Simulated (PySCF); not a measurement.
Job file and geometry (Å, from GFN2-xTB) of an NMR shielding run on `B[C@@H]1C[C@H]1[C@@H]1CC[Se]C1`, C7H13BSe, PySCF, GIAO PBE0/pcSseg-1 NMR shielding, non-relativistic, gas phase; density fitting, a coarse starting grid and PySCF grid level 2 are the driver's defaults:

```
$ OMP_NUM_THREADS=1 python probes_run.py task.json out

{"job": {"kind": "nmr", "xc": "PBE0", "basis": "pcSseg-1"}, "charge": 0, "multiplicity": 1}
B      3.218059     0.170511    -1.061563
C      1.940144     0.708425    -0.401986
C      1.631365     0.404248     1.059604
C      0.825885    -0.254449     0.007260
C     -0.607982     0.150773    -0.230534
C     -1.586970    -0.611597     0.667318
C     -2.989978    -0.179243     0.283819
Se    -3.000156    -0.058690    -1.694686
C     -1.027121    -0.131928    -1.668561
H      3.655902    -0.860921    -0.723765
H      3.752523     0.781608    -1.903281
H      1.564427     1.675479    -0.721483
H      1.179991     1.196849     1.638280
H      2.344960    -0.187989     1.611300
H      1.014130    -1.306623    -0.172539
H     -0.721965     1.222163    -0.030621
H     -1.465422    -1.684239     0.500393
H     -1.396283    -0.403551     1.721482
H     -3.757549    -0.884343     0.598736
H     -3.228834     0.811533     0.674036
H     -0.723721    -1.133905    -1.979236
H     -0.631815     0.595273    -2.376195
```

Task: What does the program print?

Result: 
```
coarse grid: 80912 points
cycle   1  E = -2699.9377564255  dE =  8.138e-02  |g| = 7.263e-01  |ddm| = 4.313e+00
cycle   2  E = -2699.9438701419  dE = -6.114e-03  |g| = 5.007e-01  |ddm| = 6.961e-01
cycle   3  E = -2699.9761943623  dE = -3.232e-02  |g| = 1.560e-01  |ddm| = 4.918e-01
cycle   4  E = -2699.9818821325  dE = -5.688e-03  |g| = 3.735e-02  |ddm| = 2.122e-01
cycle   5  E = -2699.9822603785  dE = -3.782e-04  |g| = 1.107e-02  |ddm| = 5.221e-02
cycle   6  E = -2699.9822896159  dE = -2.924e-05  |g| = 1.805e-03  |ddm| = 1.115e-02
cycle   7  E = -2699.9822902780  dE = -6.620e-07  |g| = 6.598e-04  |ddm| = 2.142e-03
final grid: 172576 points
cycle   8  E = -2699.9822940507  dE = -2.581e-08  |g| = 8.602e-04  |ddm| = 3.110e-03
cycle   9  E = -2699.9822938586  dE =  1.921e-07  |g| = 1.221e-03  |ddm| = 2.152e-03
cycle  10  E = -2699.9822942381  dE = -3.796e-07  |g| = 9.862e-05  |ddm| = 1.278e-03
cycle  11  E = -2699.9822942406  dE = -2.481e-09  |g| = 1.288e-05  |ddm| = 1.085e-04
cycle  12  E = -2699.9822942407  dE = -4.002e-11  |g| = 4.829e-06  |ddm| = 2.105e-05
converged SCF energy = -2699.9822942407

GIAO shielding tensors (ppm)
atom      isotropic    diamagn.    paramagn.     s11        s22        s33       span
  0 B       15.931     192.314    -176.383    -62.230    -14.830    124.852    187.082
  1 C      158.832     256.081     -97.249     94.581    176.654    205.260    110.679
  2 C      165.659     253.497     -87.839    144.163    164.546    188.266     44.103
  3 C      154.413     248.031     -93.618    125.502    146.584    191.152     65.650
  4 C      130.327     245.573    -115.247    107.631    120.622    162.726     55.095
  5 C      144.902     246.457    -101.555    116.046    154.766    163.895     47.849
  6 C      152.351     246.329     -93.979    114.104    165.981    176.967     62.862
  7 Se    1574.369    2997.281   -1422.912   1115.690   1383.146   2224.270   1108.580
  8 C      147.651     244.530     -96.879    108.479    155.691    178.783     70.304
  9 H       24.916      29.799      -4.883     16.182     27.867     30.700     14.518
 10 H       23.971      29.195      -5.225     17.136     26.679     28.098     10.962
 11 H       30.550      33.326      -2.775     25.164     29.426     37.061     11.897
 12 H       30.621      32.289      -1.668     25.671     28.391     37.800     12.128
 13 H       30.441      31.696      -1.255     24.666     26.158     40.501     15.835
 14 H       30.533      33.587      -3.054     23.725     29.967     37.907     14.182
 15 H       30.635      33.519      -2.884     26.162     31.649     34.093      7.930
 16 H       30.105      31.273      -1.168     25.315     29.367     35.634     10.319
 17 H       29.497      31.242      -1.744     23.540     29.059     35.893     12.353
 18 H       28.868      27.998       0.871     22.600     26.405     37.600     15.000
 19 H       28.651      29.172      -0.522     22.478     26.449     37.024     14.546
 20 H       29.031      30.139      -1.108     22.233     29.254     35.607     13.374
 21 H       28.912      29.818      -0.906     22.052     28.947     35.737     13.685
```

Relativistic effects, spin–orbit coupling among them, are left out; they matter for Se and for the light atoms bonded to it.

Size and cost of the density-fitted run: 242 basis functions, 2.2 min wall time on 1 thread of an Arm Neoverse N1, shared host; peak memory 1 GiB.
